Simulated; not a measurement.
Total energies of Cr(NMe3)2Cl3 (C6H18Cl3CrN2) from the program at PBE0-D4/def2-TZVP, gas phase (1 Eh = 27.2114 eV = 2625.5 kJ/mol). The reference geometry is relaxed at r2SCAN-D4/def2-SVP.

```csv
state,geometry,energy (Eh)
charge 0 quartet,reference,-2773.36310
charge 1 triplet,reference,-2773.05067
charge -1 quintet,reference,-2773.43483
free Cr atom (septet),–,-1044.22558
free N atom (quartet),–,-54.54382
free C atom (triplet),–,-37.80537
free H atom (doublet),–,-0.50104
free Cl atom (doublet),–,-459.99739
```

Single mean-field runs in def2-TZVP are fitted with def2-universal-jkfit.

Task: Work out the vertical ionisation energy to the triplet.

Result: E(charge 1 triplet) − E(charge 0 quartet) = -2773.05067 − (-2773.36310) = 0.31243 Eh = 8.50 eV. For comparison, −ε of the highest occupied level of the spin that leaves is 7.06 eV at this level, 1.44 eV less.

Task: Work out the vertical electron affinity, to the quintet.

Result: E(charge 0 quartet) − E(charge -1 quintet) = -2773.36310 − (-2773.43483) = 0.07173 Eh = 1.95 eV. The basis lacks diffuse functions, which makes affinities too small.

Task: Give the fundamental gap IE − EA, the Mulliken electronegativity (IE + EA)/2 and the hardness (IE − EA)/2.

Result: From the values in Eh: IE − EA = 0.31243 − 0.07173 = 0.24070 Eh = 6.55 eV; (IE + EA)/2 = 5.23 eV; (IE − EA)/2 = 3.27 eV.

Task: What is the binding energy per atom against free atoms?

Result: Atoms: 1 × (-1044.22558) + 2 × (-54.54382) + 6 × (-37.80537) + 18 × (-0.50104) + 3 × (-459.99739) = -2769.15633 Eh. Binding: -2769.15633 − (-2773.36310) = 4.20677 Eh = 114.47 eV, or 3.82 eV for each of 30 atoms (no zero-point energy, no counterpoise term).

At PBE0-D4/def2-TZVP the charge 1 triplet is spin-contaminated (final ⟨S²⟩ up to 2.20, 2.00 for a pure state).   The doublet lies 1.03 eV above the quartet at this level but is left out (at the level of its geometry, ⟨S²⟩ 1.72, where a pure state has 0.75).

Run times: 3 timed runs behind this (PBE0-D4/def2-TZVP single point; inputs of 30 atoms) took 6.5 to 7 s of wall time each, on one NVIDIA H100 GPU, with 2 threads of AMD EPYC 7R13. Launch command: `dft run in.yaml --threads 2 --pin off --events-out ev --progress --plain --max-ram 20480MiB --backend cuda --devices 0, --max-vram 18GiB`. The hosts and some GPUs were shared, so the times are rough. The program was a development build.
